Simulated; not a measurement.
Spin polarisation of the 5f11 shell in Es. Start: [Rn] 5f(up 5.5, down 5.5) 7s2; electrons of 5f are moved from spin down to spin up, other shells keep equal spins. Method: scalar-relativistic Kohn-Sham, PBE, spin-polarised, spherical densities, finite nucleus; Fermi nuclear charge, rms radius of each element as measured or else 0.836 A^(1/3) + 0.57 fm; computed with a radial shooting solver on a logarithmic mesh with Libxc functionals.

moment (Bohr magnetons)  E - E(0) (eV)  e(5f up) (eV)  e(5f down) (eV)  7s down minus up (eV)  6p down minus up (eV)
0                                0.000         -4.562           -4.562                  0.000                  0.000
0.75                            -0.079         -4.768           -4.346                  0.033                  0.271
1.5                             -0.316         -4.965           -4.121                  0.066                  0.542
2.25                            -0.712         -5.153           -3.887                  0.099                  0.814
3                               -1.266         -5.331           -3.643                  0.132                  1.086

At moment 3 the spin-polarisation energy is -1.266 eV and the 5f exchange splitting 1.688 eV, that is 0.563 eV per Bohr magneton; E = -I m^2/4 would give I = 0.563 eV.

Timing: 5 timed runs behind this took 0.34 s of wall time each, on one thread (processor not recorded).
